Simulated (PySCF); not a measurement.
# Peak assignment

Atoms are numbered as in `[CH3:1][C@@:2]1([F:3])[CH2:4][CH2:5][CH2:6][C@H:7]([F:8])[CH2:9]1`; H(Xn) means a hydrogen on atom n. Ha(C4), Ha(C5), Ha(C6), Ha(C9) are cis to F8 on the ring; Hb(C4), Hb(C5), Hb(C6), Hb(C9) are trans to F8 on the ring.

PySCF 2.14.0 with density-fitted response routines calculation with shielding tensors at PBE0/pcSseg-1 (GIAO) and geometry: GFN2-xTB; fast rotation and ring inversion assumed for equivalent nuclei, non-relativistic Hamiltonian, a single conformation, gas phase.

References, each an isolated molecule treated in the same way: 13C and 1H against TMS.

(1) Assign these signals to the numbered atoms. 13C{1H} NMR (computed): δ 96.3 (C), 93.2 (CH), 48.6 (CH2), 40.4 (CH2), 36.5 (CH2), 26.5 (CH3), 23.3 (CH2).

(2) Assign these signals to the numbered atoms. 1H NMR (500 MHz, computed): δ 4.54 (m, 1H), 2.40 (m, 1H), 2.16 (m, 1H), 1.92 (m, 1H), 1.79 (m, 1H), 1.78 (m, 1H), 1.65 (m, 1H), 1.41 (m, 1H), 1.35 (m, 3H), 1.10 (m, 1H).

Answers

(1) 
96.3 → C2, fully substituted sp3 carbon bonded to F: the inductive effect lowers its shielding
93.2 → C7, sp3 CH bonded to F: pulled downfield by the heteroatom
48.6 → C9, sp3 CH2 in a ring: a saturated carbon with 2 carbon neighbours and no heteroatom attached
40.4 → C4, sp3 CH2 in a ring
36.5 → C6, sp3 CH2 in a ring
26.5 → C1, methyl carbon: saturated and bonded to C and H only
23.3 → C5, sp3 CH2 in a ring: saturated and bonded to C and H only

(2) 
4.54 → H(C7), hydrogen on an sp3 CH bonded to F: its carbon carries F, an electronegative neighbour
2.40 → Hb(C9), hydrogen on an sp3 CH2 in a ring
2.16 → Hb(C6), hydrogen on an sp3 CH2 in a ring
1.92 → Ha(C9), hydrogen on an sp3 CH2 in a ring
1.79 → Ha(C5), hydrogen on an sp3 CH2 in a ring: far from electronegative atoms and π systems
1.78 → Hb(C4), hydrogen on an sp3 CH2 in a ring
1.65 → Ha(C4), hydrogen on an sp3 CH2 in a ring
1.41 → Ha(C6), hydrogen on an sp3 CH2 in a ring
1.35 → H(C1), hydrogen on a methyl carbon
1.10 → Hb(C5), hydrogen on an sp3 CH2 in a ring: far from electronegative atoms and π systems

Ha(C5) and Hb(C4); Ha(C6) and H(C1) lie closer than the usual error of such a calculation, so a measured spectrum could show them in the other order.

Splittings by 19F in the carbon and heteronuclear signals aren't shown, as no couplings were computed. Shifts are as computed. Against solution values, carbons near 30 ppm lie about +3 ppm off and those near 130 ppm about +5 ppm. Of 1309 compounds with measured shifts, 239 miss one by over three times the rms of a fit or turn the order of signals round; such compounds aren't used in these exercises. No couplings were computed; multiplicities are counted from neighbouring protons, with m where these are inequivalent, close in shift, in a saturated or five-membered ring or joined by F or P, and br s for small geminal =CH2 splittings.

The PBE0/pcSseg-1 NMR shielding run behind this (21 atoms in its input) needed 43 s on one thread of Arm Neoverse V1, with a peak memory of 0.96 GiB. The host was shared with other jobs.
